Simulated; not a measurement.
The numbers below are computed, except where a source is named.
All-electron atom: Ru IV in [Kr] 4d4 5s1 (not the ground configuration).

Level of theory: Dirac Kohn-Sham, LDA (Slater exchange, Perdew-Wang correlation), spin-unpolarised, spherical densities, finite nucleus; open shells are shared between the two j in proportion to 2j + 1; Fermi nuclear charge, rms radius 4.4809 fm (a radial shooting solver on a logarithmic mesh with Libxc functionals).

Energy parts (eV):
| part | energy |
|---|---|
| total | -123119.355 |
| kinetic | 128087.356 |
| electron-nucleus | -296330.492 |
| Hartree | 48599.274 |
| exchange-correlation | -3475.493 |

Orbitals (lengths in bohr, moments of r in powers of bohr; r(max) is where P^2 peaks):
| orbital | occ. | eigenvalue (eV) | <r^4> | <r> | r(max) |
|---|---|---|---|---|---|
| 1s1/2 | 2 | -21937.26 | 5.930e-06 | 0.03347 | 0.02174 |
| 2s1/2 | 2 | -3189.966 | 0.001078 | 0.1455 | 0.1232 |
| 2p1/2 | 2 | -2952.698 | 0.0007093 | 0.1237 | 0.09549 |
| 2p3/2 | 4 | -2821.999 | 0.0008030 | 0.1285 | 0.09949 |
| 3s1/2 | 2 | -595.0813 | 0.05352 | 0.4031 | 0.3622 |
| 3p1/2 | 2 | -502.9636 | 0.05422 | 0.3960 | 0.3487 |
| 3p3/2 | 4 | -480.7565 | 0.06003 | 0.4068 | 0.3583 |
| 3d3/2 | 4 | -317.0908 | 0.05847 | 0.3821 | 0.2988 |
| 3d5/2 | 6 | -312.7565 | 0.06040 | 0.3856 | 0.3016 |
| 4s1/2 | 2 | -115.8937 | 1.943 | 1.004 | 0.9088 |
| 4p1/2 | 2 | -87.8526 | 2.738 | 1.079 | 0.9562 |
| 4p3/2 | 4 | -84.2332 | 3.031 | 1.107 | 0.9803 |
| 4d3/2 | 1.6 | -41.6237 | 8.983 | 1.393 | 1.146 |
| 4d5/2 | 2.4 | -41.1763 | 9.281 | 1.404 | 1.155 |
| 4f5/2 | 0 | -11.1262 | 385.4 | 3.578 | 3.090 |
| 4f7/2 | 0 | -11.1232 | 386.1 | 3.580 | 3.092 |
| 5s1/2 | 1 | -30.9964 | 65.15 | 2.456 | 2.246 |
| 5p1/2 | 0 | -24.2282 | 109.8 | 2.789 | 2.541 |
| 5p3/2 | 0 | -23.6720 | 118.5 | 2.845 | 2.597 |
| 5d3/2 | 0 | -14.3519 | 399.0 | 3.829 | 3.520 |
| 5d5/2 | 0 | -14.2802 | 406.5 | 3.847 | 3.540 |
| 6s1/2 | 0 | -13.3094 | 971.4 | 4.884 | 4.757 |

The highest occupied level is 5s1/2 at -30.996 eV. The density falls to 0.001 e/bohr^3 at r = 3.65 bohr. The electron density at the nucleus is 1.096e+05 e/bohr^3.

The calculation behind this took 0.12 s on one thread (processor not recorded).
